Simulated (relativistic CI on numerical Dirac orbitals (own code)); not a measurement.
**One change at a time: Lr⁷⁷⁺**

Base calculation: Dirac-Coulomb-Breit CI, separate exchange-only KLI orbitals for each configuration, a model potential for QED, unscaled Slater integrals.

Configurations in the expansion (outside the closed core [Ne]): 3s²3p⁶3d⁸, 3s²3p⁵3d⁹, 3s²3p⁴3d¹⁰, 3s3p⁶3d⁹, 3p⁶3d¹⁰, 3s3p⁵3d¹⁰, 3s²3p⁶3d⁷4s, 3s²3p⁶3d⁷4p, 3s²3p⁴3d⁹4s, 3s²3p⁶3d⁷4d, 3s²3p⁵3d⁸4s, 3s²3p⁶3d⁷4f, 3s²3p⁴3d⁹4p, 3s²3p⁶3d⁶4s², 3s²3p⁴3d⁹4d, 3s²3p⁵3d⁸4p, 3s3p⁵3d⁹4s, 3s²3p⁶3d⁶4s4p, 3s²3p⁵3d⁸4d, 3s3p⁵3d⁹4p, 3s²3p⁶3d⁶4s4d, 3s²3p⁶3d⁷5s, 3s²3p⁶3d⁶4p², 3s²3p⁵3d⁸4f, 3s²3p⁵3d⁷4s², 3s3p⁶3d⁸4s, 3s²3p⁶3d⁷5p, 3s3p⁵3d⁹4d, 3s²3p⁶3d⁶4p4d, 3s²3p⁶3d⁷5d, 3s²3p⁵3d⁷4s4p, 3s²3p⁶3d⁷5f, 3p⁶3d⁹4s, 3s²3p⁶3d⁷5g, 3s3p⁶3d⁸4p, 3p⁶3d⁹4p. Levels of other configurations are missing.

Variants: (1) QED terms removed; (2) Breit term removed. Shifts of the energy above 3s²3p⁶3d⁸ ³F4, in eV, for the lowest level and the first level of each name with at least 55 % of one term (blank where a level changes its place among those of its configuration and J or its character, or is not in the variant):

```csv
Level,Base,Δ(1),Δ(2)
3s²3p⁶3d⁸ ³F4,0.00,0.00,0.00
3s²3p⁶3d⁸ ¹S0,48.14,+0.01,-4.98
3s²3p⁶3d⁸ ³F3,322.22,-0.70,+4.39
3s²3p⁶3d⁸ ¹G4,343.04,-0.69,+6.65
3s²3p⁶3d⁸ ³P1,346.78,-0.69,+1.49
3s²3p⁶3d⁸ ³F2,655.43,-1.39,+9.34
3s²3p⁶3d⁸ ³P0,694.09,-1.38,+6.30
3s²3p⁵3d⁹ ³F°4,893.45,+3.20,+7.89
3s²3p⁵3d⁹ ³D°3,933.75,+3.21,+7.43
3s²3p⁵3d⁹ ¹P°1,951.29,+3.22,+5.33
3s²3p⁵3d⁹ ³P°0,1251.78,+2.52,+10.06
3s²3p⁴3d¹⁰ ³P2,1835.90,+6.21,+14.31
3s²3p⁴3d¹⁰ ¹S0,1868.58,+6.20,+12.42
3s²3p⁵3d⁹ ³F°2,2934.52,+2.71,+29.65
```

At this charge energies of transitions that change n are usually good to better than 1 %, and those within a shell (Δn = 0) to a few per cent.

Ionisation energy from the two ground configurations alone: base 10308.3 eV; Breit term removed 10319 eV. The NIST ASD value (theoretical) is 10310 eV.

LS names give the leading component of a level, which can be under half, so a name can repeat, a term be missing and a line seem to break the LS rules.

Cost: 3 timed runs behind this took 6.9 to 10 s of wall time each, on one thread (processor not recorded).
